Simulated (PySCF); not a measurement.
## Dipole moment and polarisability of `C=C(C#N)C[SiH2]Cl`

Species: C4H6ClNSi.
Structure used (GFN2-xTB), in Å, numbered top down from 1:
```xyz
13
C4H6ClNSi angstrom
C      0.1357   -1.9249    0.3515
C     -0.4734   -0.8219   -0.0823
C     -1.8206   -0.5732    0.2774
N     -2.9126   -0.3569    0.5521
C      0.1744    0.2376   -0.9156
Si     0.6965    1.7383    0.1587
Cl     1.9770    1.0685    1.5592
H     -0.3701   -2.6452    0.9717
H      1.1603   -2.1331    0.0938
H      1.0471   -0.1838   -1.4169
H     -0.5205    0.5784   -1.6837
H      1.3747    2.7059   -0.6981
H     -0.4730    2.3108    0.8144
```

Level: B3LYP/def2-SVPD (PySCF), static field, nuclei fixed, core orbitals frozen in the response. The polarisability tensor in these axes (au):

```
x   98.98 -2.31  1.89
y   -2.31 95.06 -4.26
z    1.89 -4.26 75.91
```

Q: Diagonalise the tensor; give its mean and Δα, where Δα² is half the sum of the squared differences of the eigenvalues.

A: Principal values 74.93, 94.44 and 100.58 au; mean 89.98 au = 13.33 Å³ = 14.84 × 10⁻⁴⁰ C²·m²/J; Δα = 23.20 au (26 % of the mean).

Q: What is the dipole moment, and where does it point?

A: (2.97, -0.33, -1.89) D, 3.54 D in size, pointing from the negative to the positive side. Measured along this direction, the outermost atoms are N4 at the negative end and H10 at the positive end.

Q: Give the principal axes and the span of the nuclei along them.

A: Largest value along (0.87, -0.48, 0.15), where the nuclei span 4.31 Å; middle along (0.50, 0.86, -0.15), 5.69 Å; least along (-0.06, 0.20, 0.98), 3.13 Å. The strongest response doesn't lie along the longest of the three spans.

Q: Traceless (Buckingham) quadrupole moment about the centre of nuclear charge: eigenvalues?

A: -18.82, 5.82, 13.00 D·Å. The values depend on the origin, since the dipole doesn't vanish. The electronic extent ⟨r²⟩ about the same centre is 1242 bohr², a root-mean-square distance of 2.26 Å for the 68 electrons.

Q: Orientational against electronic polarisability at 350 K (dilute gas, rigid molecules)?

A: In Gaussian units μ²/3kT = 86.22 Å³ against 13.33 Å³, a ratio of 6.47; the Debye molar polarisation (4π/3)N_A(α + μ²/3kT) is 251.1 cm³/mol, leaving out the vibrational part.

Q: Find the Langevin capture rate constant for O2+ (31.990 u) meeting this molecule (130.996 u), k = 2.342 × 10⁻⁹ cm³/s × √(α in Å³ / reduced mass in u).

A: The reduced mass is 25.71 u, so k = 1.69 × 10⁻⁹ cm³/s. The formula leaves out the permanent dipole, which adds to the capture rate.

Q: Form Σ f/ω² (atomic units) for the 8 lowest TDDFT singlets, given as eV and f, and set it beside the mean polarisability, which is this sum over all singlets: 5.86, 0.2177; 6.33, 0.0183; 6.50, 0.0228; 6.59, 0.0443; 6.65, 0.0113; 6.86, 0.0066; 6.99, 0.0009; 7.27, 0.0074.

A: They add up to 6.59 au, 7.3 % of the 89.98 au; the largest single term is 4.69 au, from the state at 5.86 eV. Terms in order: 4.69, 0.34, 0.40, 0.76, 0.19, 0.10, 0.01, 0.10 au. Higher excitations give the rest. The strengths listed sum to 0.329.

Isolated species at its GFN2-xTB geometry (one conformer only).

Timing: the TDDFT B3LYP/def2-SVPD run behind this (13 atoms in its input) took 35 s (wall time) on one thread of Arm Neoverse V2, with a peak memory of 0.81 GiB. The host was shared with other jobs.
